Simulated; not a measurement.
Coupled-cluster diagnostics for WSF₄.

Geometry of the singlet (r2SCAN-D4/def2-SVP):

```
atom   x (Å)   y (Å)   z (Å)
  W1   0.011   0.015   0.013
  S2  -0.982  -1.385  -1.211
  F3  -1.060   0.195   1.524
  F4  -0.656   1.676  -0.497
  F5   1.546   0.490  -0.925
  F6   1.141  -0.991   1.096
```

In the def2 sets W takes a core potential; there is no spin–orbit coupling. Correlated methods freeze 9 core orbitals; core or outer-core shells of W are correlated, in sets that lack core-valence functions.

Estimate the CCSD(T) correlation energy, the shares of MP2 and (T), T1 and the reference's ⟨S²⟩ for: charge 0, singlet, own geometry in def2-TZVP; and the rough time on 4 threads of Arm Neoverse V2 on a shared host.


| state | basis | correlation (eV) | MP2 share (%) | (T) share (%) | T1 | ⟨S²⟩ (pure) | wall time | remarks |
| --- | --- | --- | --- | --- | --- | --- | --- | --- |
| charge 0, singlet, own geometry | def2-TZVP | -44.688 | 98.6 | 4.5 | 0.019 | 0.00 (0.00) | 2.3 min | test for broken spin undecided |
Customary marks for T1 are 0.02 (closed shells), 0.045 (open shells) and about 0.05 (3d metals). T1 stays under 0.02 throughout.
